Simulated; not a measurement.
`[CH3][SnH2][SiH2]F` + NH₃ → `[CH3][SnH2][SiH2]N` + H–F  (ligand exchange at the Si–F bond)

Isolated molecules relaxed with PBE0-D4/def2-TZVP; ΔE leaves out vibrations. CCSD(T)/CBS adds triple-zeta CCSD(T) − MP2 to the extrapolated MP2 energy (def2 sets, frozen cores). This one scheme is used for every species. Functionals use def2-TZVPP. def2 core potentials past Kr. For Sn outer-core shells are correlated without core-valence functions, which leaves a few kJ/mol of doubt a bond. Each species was taken in one conformer, which may not be the lowest.

```tsv
level	ΔE (kJ/mol)
PBE0	82.1
MP2/CBS(def2)	78.7
```

**Question.** What does CCSD(T)/CBS give? (Best estimate.)

**Answer.** The calculation gave: +81.8 kJ/mol. The listed levels differ from it by 0.3, -3.1 kJ/mol.

Largest T1 diagnostic among the species: 0.012.

The D4 term adds −6.2 kJ/mol with B3LYP and −3.5 kJ/mol with PBE0; it sums over pairs of atoms, weighted by their polarisabilities, and B3LYP, whose exchange is more repulsive, gets the larger term. In def2-TZVPP, CCSD(T) changes the Hartree–Fock value by −16.5 kJ/mol (the triples alone add −2.3 kJ/mol) and MP2 changes it by −19.6 kJ/mol.

B3LYP here is the variant with VWN-RPA as its local correlation; programs differ in this.

CCSD(T)/CBS has its own doubt, a few kJ/mol and more with outer-core shells, so smaller differences from it don't rank the levels.

Wall times of runs on species here (2 to 13 atoms): PBE0-D4/def2-TZVPP single point (4 runs), 0.15 to 4.4 s each; CCSD(T)/def2-TZVPP single point (4 runs), 0.25 s to 6.3 min each. They ran on 2 to 4 threads of various AMD EPYC and Arm Neoverse processors (where recorded). Some hosts were shared, and the program was a development build.
